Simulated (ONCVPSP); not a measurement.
Plane-wave convergence, ONCV potential for plutonium

```
Element                 : Pu
Generator               : ONCVPSP 4.0.1
Type                    : optimised norm-conserving Vanderbilt (ONCV)
Functional              : PBE
Relativity              : fully relativistic
Frozen core             : [Xe] 4f14 5d10
Valence charge          : 16
Reference configuration : 5f6 6s2 6p6 7s1 7p1
Partial waves           : 6s+7s: rc 2.70 bohr, ncon 4, nbas 8, qcut 5.5 1/bohr, 2 projectors; 6p+7p: rc 2.40 bohr, ncon 3, nbas 6, qcut 7 1/bohr, 2 projectors; d scattering state at 0.19 Ha: rc 2.20 bohr, ncon 4, nbas 7, qcut 3.9 1/bohr, 2 projectors, debl 2.2 Ha; 5f: rc 1.90 bohr, ncon 4, nbas 8, qcut 9.3 1/bohr, 2 projectors, debl 0.7 Ha
Local potential         : polynomial inside 1.55 bohr (lpopt 5, dvloc0 4 Ha)
Core correction         : none
```

Open shells are filled in proportion to 2j + 1.

In the d channel the program set the typed energies aside and used 0.050, 2.250 Ha (j = l + 1/2; the other j can differ).

For each optimised wave give the share of its norm inside rc, the residual kinetic energy above qcut (Ha) and the cutoffs (Ha) for errors of 10, 1, 0.1 and 0.01 mHa per electron.

```
               wave  norm inside rc  residual KE  10 mHa  1 mHa  0.1 mHa  0.01 mHa
                 6s           0.989      2.1e-08     4.6    8.1     10.2      11.7
                 7s           0.152      1.2e-07     2.8    8.1     10.5      12.4
           6p j=3/2           0.827      5.5e-08     8.7   12.5     15.3      17.3
           7p j=3/2           0.027      2.2e-09     2.4    8.9     13.0      16.0
           6p j=1/2           0.924      5.4e-08     5.1   11.6     14.9      17.1
           7p j=1/2           0.033      1.6e-09     3.3    5.9     13.2      16.4
d projector 1 j=5/2           0.049      4.5e-05     2.4    3.9      5.5      20.7
d projector 2 j=5/2           0.129      1.3e-03     5.3    8.3     29.4      48.5
d projector 1 j=3/2           0.256      1.5e-04     3.6    5.1      9.9      31.6
d projector 2 j=3/2           0.129      7.9e-04     5.4    7.5     19.6      43.2
           5f j=7/2           0.792      1.8e-06    28.6   33.5     37.4      40.5
f projector 2 j=7/2           0.090      9.4e-07    25.4   31.8     36.5      40.0
           5f j=5/2           0.817      1.6e-06    28.8   33.7     37.5      40.5
f projector 2 j=5/2           0.084      1.0e-06    25.5   31.9     36.6      40.1
```

The occupied waves need 34 Ha and 38 Ha for 1 and 0.1 mHa. Note: no bound ghost flagged; GHOST(+) flagged for s at 74.7 eV.

Run time: the ONCVPSP run behind this took 9.7 s of wall time on one thread (processor not recorded).
